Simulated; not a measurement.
Species: Rb+. Configuration: [Kr] (the NIST ground configuration). Calculated with a radial shooting solver on a logarithmic mesh with Libxc functionals: Dirac Kohn-Sham, XLYP, spin-unpolarised, spherical densities, point nucleus.

Spin-orbit splittings of the eigenvalues, e(l+1/2) - e(l-1/2), with zeta = 2 splitting/(2l+1) and mean radii in bohr:

| shell | occ. | splitting (eV) | zeta (eV) | <r> j=l-1/2 | <r> j=l+1/2 |
|---|---|---|---|---|---|
| 2p | 6 | 60.84 | 40.56 | 0.1522 | 0.1563 |
| 3p | 6 | 9.142 | 6.094 | 0.5117 | 0.5222 |
| 3d | 10 | 1.552 | 0.6206 | 0.5233 | 0.5271 |
| 4p | 6 | 0.8948 | 0.5965 | 1.693 | 1.732 |

Run time: the run behind this took 0.09 s (wall time) on one thread (processor not recorded).
